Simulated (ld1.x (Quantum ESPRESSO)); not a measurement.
Ca ultrasoft: all-electron and pseudo phase curves

ld1.x (Quantum ESPRESSO) 7.5 input, shortened:

```
&input
   title='Ca', zed=20., rel=0, dft='PBE', iswitch=3,
   config='[Ar] 3d0 4s1.5 4p0 4f-2'
 /
 &inputp
   pseudotype=3, tm=.true., lloc=-2, rcloc=1.40,
   nlcc=.true., new_core_ps=.true.,
   which_augfun='PSQ', rmatch_augfun_nc=.true.
 /
8
3S  1  0   2.00   0.00  1.65  1.80  0.0
4S  2  0   1.50   0.00  1.65  1.80  0.0
3P  2  1   6.00   0.00  1.70  1.95  0.0
4P  3  1   0.00   0.00  1.70  1.95  0.0
3D  3  2   0.00   0.00  2.50  3.35  0.0
3D  3  2   0.00   0.95  2.50  3.35  0.0
4F  4  3  -2.00   0.40  2.20  2.75  0.0
4F  4  3  -2.00   0.80  2.20  2.75  0.0
 &test
   configts(1)='3s2 3p6 3d0 4s1.5 4p0'
 /
```

The phase is arctan(r·u′/u) with u = r·R(r), unwrapped; energies in Ry, scanned from -6 to 5 Ry. A pole is an energy at which the radial function vanishes at the test radius. The pseudo phase is shifted by a multiple of π to meet the all-electron one at the reference energy, and phase errors are pseudo minus all-electron; the curves can meet again beyond the range given. Levels narrower than the energy grid can be missing from the lists of poles. n/a: not evaluated, since a narrow level or a reset projector energy made the automatic matching unsafe.

| channel | radius (bohr) | reference energy (Ry) | poles, all-electron | poles, pseudo | unbroken range about the reference energy with phases within 0.05 rad | phase error 1 Ry above the reference energy (rad) |
| --- | --- | --- | --- | --- | --- | --- |
| s | 3.66 | -0.46 | 0.48, 4.68 | 0.48, 4.75 | n/a | n/a |
| p | 3.66 | -0.26 | -2.29, 1.05 | -2.29, 1.03, 3.83 | below 2.0 | -0.003 |
| d | 3.66 | -0.37 | -0.24, 2.07 | -0.24, 2.07 | below 3.4 | -0.001 |
| f | 3.66 | 0.40 | 2.08 | 2.08 | below 3.1 | -0.000 |

The ghost test of this file was not conclusive. Its overlap operator is not positive definite in a basis up to 400 Ry (lowest eigenvalue f -1.07), so the file is unfit for use: the generalised eigenproblem breaks down once the basis is large enough, and its test numbers describe a broken file.

Phases in the s channel:

| E (Ry) | all-electron | pseudo |
| --- | --- | --- |
| -6.00 | 1.452 | 1.452 |
| -5.48 | 1.445 | 1.445 |
| -4.96 | 1.437 | 1.437 |
| -4.44 | 1.428 | 1.428 |
| -3.92 | 1.415 | 1.415 |
| -3.40 | -1.736 | -1.736 |
| -2.88 | -1.757 | -1.757 |
| -2.36 | -1.786 | -1.786 |
| -1.84 | -1.834 | -1.833 |
| -1.32 | -1.932 | -1.932 |
| -0.80 | -2.294 | -2.293 |
| -0.28 | -4.168 | -4.168 |
| 0.24 | -4.639 | -4.639 |
| 0.76 | -4.777 | -4.776 |
| 1.28 | -4.888 | -4.888 |
| 1.80 | -5.100 | -5.095 |
| 2.32 | -6.297 | -6.240 |
| 2.84 | -7.507 | -7.493 |
| 3.36 | -7.707 | -7.700 |
| 3.88 | -7.786 | -7.781 |
| 4.40 | -7.834 | -7.829 |
| 4.92 | -7.871 | -7.865 |

Timing: the calculation behind this took 1.3 s (wall time) on one thread (processor not recorded).
